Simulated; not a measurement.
Reactions of C4H6Si, SMILES `C#CC(=C)[SiH3]`.

Computed with an electronic-structure code on PBE0-D4/def2-TZVP structures; ΔE is electronic, products minus reactants. CCSD(T)/CBS is the MP2 limit (def2-TZVPP, def2-QZVPP) plus CCSD(T) − MP2 in def2-TZVPP, frozen cores. This one scheme is used for every species. Functionals use def2-TZVPP. B3LYP here is the variant with VWN-RPA as its local correlation; programs differ in this. Elements past krypton have def2 core potentials. For As, Cd, Sn outer-core shells are correlated without core-valence functions, which leaves a few kJ/mol of doubt a bond. Scalar relativity is left out up to krypton. Each species was taken in one conformer, which may not be the lowest.

| reaction | B3LYP-D4 (kcal/mol) | PBE0-D4 (kcal/mol) | ωB97M-V (kcal/mol) | ωB97X-V (kcal/mol) | CCSD(T)/CBS(def2) (kcal/mol) |
| --- | --- | --- | --- | --- | --- |
| `C#CC(=C)[SiH3]` + `[OH][Cd][F]` → `[F][Cd][O][SiH3]` + `C#CC=C` | -24.2 | -22.6 | -24.8 | -25.0 | -24.4 |
| `C#CC(=C)[SiH3]` + H–F → `C=C(F)[SiH3]` + acetylene | 16.9 | 18.7 | 15.1 | 14.6 | 18.7 |
| `C#CC(=C)[SiH3]` + `[CH3][SnH2][AlH2]` → `[CH3][SnH]([AlH2])[SiH3]` + `C#CC=C` | -7.6 | -9.0 | -6.9 | -7.0 | -8.2 |
| `C#CC(=C)[SiH3]` + `O[SiH](F)C[SiH3]` → `F[SiH]([SiH3])C[SiH3]` + `C#CC(=C)O` | 42.3 | 38.9 | 44.1 | 41.7 | 45.1 |
| `C#CC(=C)[SiH3]` + CH₃NH₂ → `C=C([SiH3])NC` + acetylene | 8.1 | 8.1 | 6.9 | 6.9 | 8.3 |
| `C#CC(=C)[SiH3]` + `N[AsH2]` → `[SiH3]N[AsH2]` + `C#CC=C` | -12.8 | -11.7 | -12.9 | -12.8 | -13.0 |
| `C#CC(=C)[SiH3]` + `C=CCC` → `C=CCC[SiH3]` + `C#CC=C` | 3.0 | 2.6 | 2.3 | 2.5 | 2.7 |
| `C#CC(=C)[SiH3]` + `COB(O)O` → `COB(O)O[SiH3]` + `C#CC=C` | -18.1 | -15.9 | -17.8 | -17.9 | -18.0 |
| `C#CC(=C)[SiH3]` + CH₃NH₂ → `C#CNC` + `C=C[SiH3]` | 9.2 | 8.9 | 8.6 | 8.1 | 10.7 |
| `C#CC(=C)[SiH3]` + `[AlH2][SH]` → `[AlH2][S][SiH3]` + `C#CC=C` | -13.5 | -14.6 | -14.0 | -14.0 | -14.3 |

Largest T1 diagnostic: 0.017, for `[OH][Cd][F]`.

Wall-clock times of runs on species here (2 to 15 atoms): PBE0-D4/def2-TZVPP single point (24 runs), 0.15 to 5.5 s each on 2 to 4 threads, plus one NVIDIA H100 GPU for 2 of the runs; B97M-V/def2-TZVPP single point (18 runs), 0.45 to 15 s each on 2 to 4 threads; MP2/def2-QZVPP single point (21 runs), 3.4 to 50 s each on 2 to 4 threads, plus one NVIDIA H100 GPU for 2 of the runs; PBE0-D4/def2-TZVP vibrational analysis (18 runs), 1.2 s to 3.9 min each on 2 to 4 threads. They ran on various AMD EPYC, Arm Neoverse and Intel Xeon processors (where recorded). Some hosts and some GPUs were shared, and the program was a development build.
